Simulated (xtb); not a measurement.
Input for xtb:
```
$ xtb mol.xyz --gfn 2 --opt vtight --json

# file mol.xyz
6

Cl     1.86322603     1.04078892    -0.01980277
C      0.69250655    -0.28963833    -0.08280280
C     -0.56028651     0.05841052     0.00120822
Cl    -1.30334102     1.69446584     0.04386611
Cl    -1.74256021    -1.20222448    -0.01916120
H      0.98305666    -1.26468815    -0.06833869
```

Task: Predict the dipole moment from GFN2-xTB run with xtb.

Result: 0.83 D

Task: Predict the total energy at the end of the optimisation from GFN2-xTB.

Result: -18.4121 Eh

Task: Predict the HOMO-LUMO gap from GFN2-xTB.

Result: 3.96 eV
